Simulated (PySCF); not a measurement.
A side-by-side comparison of computed properties.

First species: C9H7N3.
SMILES: `c1ccc(-c2cnnnc2)cc1`

Second species: C₉H₇N₃.
SMILES: `C1=CC=C(C2=NC=NC=N2)C=C1`

Levels: PBE0/pcSseg-1 for dipole moment, HOMO energy, LUMO energy and HOMO–LUMO gap; GFN2-xTB for rotational constant A and rotational constant C. Geometries: GFN2-xTB. All species are isolated and taken at one optimised geometry, non-relativistic unless stated; the electronic structure was computed with PySCF and density fitting.

Dipoles, sizes and rotational constants follow the conformer. The torsions of the flexible species, by atom-mapped SMILES:
- `[cH:1]1[cH:2][cH:3][c:4](-[c:5]2[cH:6][n:7][n:8][n:9][cH:10]2)[cH:11][cH:12]1`: C3–C4–C5–C6 143°
- `[cH:1]1[cH:2][cH:3][c:4](-[c:5]2[n:6][cH:7][n:8][cH:9][n:10]2)[cH:11][cH:12]1`: C3–C4–C5–N6 180°

```tsv
property	column X	column Y
dipole moment	6.32 D	1.42 D
HOMO energy	-7.10 eV	-7.46 eV
LUMO energy	-2.20 eV	-2.09 eV
HOMO–LUMO gap	4.90 eV	5.37 eV
rotational constant A	3.055 GHz	3.067 GHz
rotational constant C	0.486 GHz	0.498 GHz
```

Problem. Which column belongs to which species?

Solution. Column X is the first species and column Y the second. The first has 19 atoms and 82 electrons, the second 19 and 82.

Problem. How does each property change from the first species to the second?

Solution. dipole moment -4.90 D; HOMO energy -0.36 eV; LUMO energy +0.11 eV; HOMO–LUMO gap +0.47 eV; rotational constant A +0.012 GHz; rotational constant C +0.012 GHz.

On the first: The dipole matches unit charges of opposite sign 1.32 Å apart (1 e·Å = 4.8032 D). A dipole of 6.32 D is allowed in C2, and pure rotational transitions are dipole-allowed.

On the second: Point group C2v permits a dipole; with 1.42 D the species has a pure rotational spectrum. The dipole matches unit charges of opposite sign 0.30 Å apart (1 e·Å = 4.8032 D).

Of two timed runs behind this (PBE0/pcSseg-1 NMR shielding; inputs of 19 atoms), the shorter needed 43 s of wall time and the longer 96 s, on one thread (processor not recorded).
